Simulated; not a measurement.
Eight cases of atomisation energy with Al to Br (electronic energies, kJ/mol), geometries: B3LYP-D3(BJ)/def2-TZVP. Functionals by the program in def2-TZVPD; columns hold the difference against the high level (AFQMC by cisd_afqmc): A = CCSD(T)/CBS(cc-pV(T+d)Z,cc-pV(Q+d)Z) + [CCSDT(Q) - CCSD(T)]/cc-pV(D+d)Z + core + X2C; B = CCSD(T)/CBS(cc-pVTZ,cc-pVQZ) + [CCSDT(Q) - CCSD(T)]/cc-pVDZ. The cases were drawn at random from those of this class that have a high level and all functionals, leaving out states under which another spin lies or may lie. Left out are anions, K, Ca, elements past Kr, ionisation of Li, Na and Mg, pi-pi* triplets of linear molecules and other triplets made from a closed-shell parent. Runs that doubt their state, and full CI more than 15 mEh from coupled cluster, are set aside; a case stays where another high level and all functionals remain. AFQMC serves as high level only in triple zeta or larger, with a steady walk, a bar under 0.8 kcal/mol and agreement with other high levels or trials where they ran; where none ran, an unstable determinant or (outside 3d species) a high T1 diagnostic also bars it, so strongly correlated cases are thinned. No case was kept or dropped by the size of a functional's miss. Each difference is the functional minus the high level; affinities count positive where energy is released, gaps as the second state minus the first. UHF or UKS for unpaired electrons; spin-orbit terms are left out. Correlated methods leave the cores frozen (noble-gas shells, and filled d and f shells in the p block). Rows without X2C or -DK are non-relativistic. CBS(X,Y): correlation extrapolated as X^-3, Hartree-Fock from the larger set. A bracket is a step between two methods taken in the basis named. The functionals are non-relativistic, so their misses hold any scalar relativity. Double hybrids freeze cores in their MP2 part. '+ core + X2C': CCSD(T) terms for core correlation (cc-pwCVTZ, 1s frozen past Ne) and scalar relativity (cc-pVTZ-DK). Where a partner has so few electrons that a lower coupled-cluster level is exact, that level stands in. Spin-orbit terms, left out, reach several kcal/mol for Br and I, and more for heavier atoms. The UHF reference of C2H5Ge (C=[C][GeH3], doublet) is spin-contaminated (<S^2> up to 0.19 over the pure value in the sets run).

```tsv
case	level	value
AlH4SCl (SMILES S.[Cl][AlH2])	A	1870.5
AlN2H5 (SMILES [NH2][AlH][NH2])	A	2627.2
CH5SSi (SMILES CS[SiH2], doublet)	A	2532.5
AlNH5F (SMILES N.[F][AlH2])	A	2583.8
C2H5Ge (SMILES [GeH3][C]=C, doublet)	B	2635.0
AlSOH5 (SMILES S.[OH][AlH2])	A	2351.4
GeNH3Br (SMILES [NH2][GeH][Br], doublet)	B	1657.2
BAs2H4 (SMILES [AsH2][B][AsH2], doublet)	B	1663.5
```

Q: Predict the difference of PBE, B2PLYP, B3LYP for each case and sum up.

A: 
| case | PBE | B2PLYP | B3LYP |
|---|---|---|---|
| AlH4SCl (SMILES S.[Cl][AlH2]) | -45.7 | -56.9 | -51.1 |
| AlN2H5 (SMILES [NH2][AlH][NH2]) | 4.1 | -39.3 | -11.8 |
| CH5SSi (SMILES CS[SiH2], doublet) | 10.0 | -49.1 | -28.6 |
| AlNH5F (SMILES N.[F][AlH2]) | -33.8 | -50.2 | -32.9 |
| C2H5Ge (SMILES [GeH3][C]=C, doublet) | 36.3 | -34.5 | -9.9 |
| AlSOH5 (SMILES S.[OH][AlH2]) | -41.7 | -61.8 | -48.9 |
| GeNH3Br (SMILES [NH2][GeH][Br], doublet) | 30.3 | -31.5 | -15.8 |
| BAs2H4 (SMILES [AsH2][B][AsH2], doublet) | 59.0 | -10.0 | 32.9 |
PBE: mean +2.3, mean absolute 32.6, median absolute 35.1, largest +59.0; B2PLYP: mean -41.7, mean absolute 41.7, median absolute 44.2, largest -61.8; B3LYP: mean -20.8, mean absolute 29.0, median absolute 30.8, largest -51.1 kJ/mol. PBE lies above in 5 and below in 3 of the eight.
